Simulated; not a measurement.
Reactions of `[SH][GeH3]`.

Calculated with an electronic-structure code (gas phase, PBE0-D4/def2-TZVP geometries, no zero-point term in ΔE). CCSD(T)/CBS is the MP2 limit (def2-TZVPP, def2-QZVPP) plus CCSD(T) − MP2 in def2-TZVPP, frozen cores. This one scheme is used for every species, atoms too. Open shells (•) are unrestricted, without spin–orbit coupling. Spin–orbit coupling would lower the free atoms: a little for F. Bonds to Ge, Se are less sure, by a few kJ/mol each and by 10 to 20 or more in all where they break to atoms, as the def2 sets lack core-valence functions. Scalar relativity is left out up to krypton. Each species was taken in one conformer, which may not be the lowest.

Task: Order these by ΔE at CCSD(T)/CBS, lowest first. (Estimate.)
A. `[SH][GeH3]` + `[SiH3][SeH]` → `[SiH3][Se][GeH3]` + H₂S
B. `[SH][GeH3]` + `NCS` → `NC[S][GeH3]` + H₂S
C. `[SH][GeH3]` + `O[SiH2]C1=NC1` → `[SH][GeH2][C]1=NC1` + `O[SiH3]`
D. `[SH][GeH3]` + F• → `[SH][GeH2]`• + H–F
E. `[SH][GeH3]` + `BNC=C` → `B[N]([GeH3])C=C` + H₂S
F. `[SH][GeH3]` + `N[SiH](F)Cl` → `F[SiH](Cl)[NH][GeH3]` + H₂S

Result: D (-53.9 kcal/mol), A (-5.2 kcal/mol), B (-3.2 kcal/mol), C (+3.8 kcal/mol), F (+7.2 kcal/mol), E (+9.7 kcal/mol).

Largest T1 diagnostic: 0.014, for `[SH][GeH2]`•.

Wall times of runs on species here: PBE0-D4/def2-TZVP vibrational analysis (11 runs), 1.2 s to 2.3 min each. They ran on 2 to 4 threads of various AMD EPYC, Arm Neoverse and Intel Xeon processors (where recorded). Some shared hosts; development build.
